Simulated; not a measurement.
Hf4+, 68 electrons, occupied as [Xe] 4f12 5f2 (not the ground configuration).

Method: Dirac Kohn-Sham, PBE, spin-unpolarised, spherical densities, point nucleus; open shells are shared between the two j in proportion to 2j + 1; computed with a radial shooting solver on a logarithmic mesh with Libxc functionals.

Energy parts (eV):
part                       energy
total                  -410645.23
kinetic                 459502.92
electron-nucleus      -1018073.13
Hartree                 156273.54
exchange-correlation     -8348.56

Orbitals (lengths in bohr, moments of r in powers of bohr):
orbital,occ.,eigenvalue (eV),<r^4>
1s1/2,2,-65273.68,6.620e-07
2s1/2,2,-11217.25,0.0001002
2p1/2,2,-10715.26,0.00006070
2p3/2,4,-9523.481,0.00008646
3s1/2,2,-2614.530,0.003731
3p1/2,2,-2392.271,0.003312
3p3/2,4,-2136.898,0.004305
3d3/2,4,-1761.169,0.002956
3d5/2,6,-1705.501,0.003202
4s1/2,2,-585.4069,0.08798
4p1/2,2,-494.2646,0.09673
4p3/2,4,-435.2836,0.1256
4d3/2,4,-285.4431,0.1629
4d5/2,6,-274.5462,0.1769
5s1/2,2,-127.9116,2.478
5p1/2,2,-100.0760,3.551
5p3/2,4,-90.5336,4.627
4f5/2,5.14286,-88.3950,0.4946
4f7/2,6.85714,-86.4665,0.5227
5d3/2,0,-51.8841,12.76
5d5/2,0,-50.7218,13.77
6s1/2,0,-42.2964,58.29
5f5/2,0.857143,-21.2478,159.8
5f7/2,1.14286,-21.1760,162.6

The highest occupied level is 5f7/2 at -21.176 eV. The configuration is held as typed, so some empty levels lie below it. Summed over all electrons, <r^2> = 45.28 bohr^2, which gives a Langevin (diamagnetic) susceptibility term of -35.9 x 10^-6 cm^3/mol.

The calculation behind this needed 0.22 s of wall time on one thread (processor not recorded).
